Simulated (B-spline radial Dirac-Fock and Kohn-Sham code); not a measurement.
**The Np atom: differential elastic cross section for electrons at 50 eV**

Level of theory: relativistic (Dirac) partial waves in the static field of the Dirac-Fock atom with Furness-McCarthy exchange, without polarisation or absorption potentials; a radial finite-basis atomic code. Below a few hundred eV the neglected polarisation potential matters, most of all at small angles.

The run's input, task.json:

```json
{"items": [{
  "Z": 93,
  "q": 0,
  "cfg": [[1, 0, 2], [2, 0, 2], [2, 1, 6], [3, 0, 2], [3, 1, 6], [3, 2, 10], [4, 0, 2], [4, 1, 6], [4, 2, 10], [4, 3, 14], [5, 0, 2], [5, 1, 6], [5, 2, 10], [5, 3, 4], [6, 0, 2], [6, 1, 6], [6, 2, 1], [7, 0, 2]],
  "A": 237,
  "rrms": 5.7436,
  "do": "elastic",
  "energies": [[50, 0]],
  "theta": [0, 1, 2, 3, 5, 7, 10, 15, 20, 25, 30, 40, 50, 60, 70, 80, 90, 100, 110, 120, 130, 140, 150, 160, 170, 180]
}]}
```

Command: `python xray2_run.py task.json out`

| θ (°) | dσ/dΩ (a₀²/sr) | Sherman function |
| --- | --- | --- |
| 0 | 200 | 0.000 |
| 1 | 199 | 0.001 |
| 2 | 197 | 0.002 |
| 3 | 192 | 0.003 |
| 5 | 179 | 0.004 |
| 7 | 161 | 0.007 |
| 10 | 130 | 0.010 |
| 15 | 78.0 | 0.020 |
| 20 | 40.3 | 0.036 |
| 25 | 18.6 | 0.061 |
| 30 | 8.14 | 0.090 |
| 40 | 2.03 | 0.023 |
| 50 | 0.762 | -0.300 |
| 60 | 0.136 | -0.951 |
| 70 | 0.192 | 0.508 |
| 80 | 0.415 | 0.484 |
| 90 | 0.255 | 0.323 |
| 100 | 0.276 | -0.587 |
| 110 | 1.13 | -0.303 |
| 120 | 2.08 | -0.165 |
| 130 | 1.73 | -0.114 |
| 140 | 0.383 | -0.107 |
| 150 | 0.374 | 0.071 |
| 160 | 3.38 | 0.004 |
| 170 | 7.81 | -0.001 |
| 180 | 9.95 | 0.000 |

The total elastic cross section is 59.1 a₀², the first transport cross section 17.1 a₀² and the second, weighted with (3/2) sin²θ, 14.4 a₀². The mean deflection is ⟨1 − cos θ⟩ = 0.290, and 14 % of the collisions scatter beyond 90°.

On this grid of angles the cross section has minima near 60°, 90°, 150°, from interference among the few low partial waves with large phase shifts.

Phase shifts modulo π (rad) for κ = −1 to −5: 0.779, 1.220, 1.246, 0.350, 0.934.

Values without a named source are computed, but for edge energies of neutral atoms, which are taken from tables.
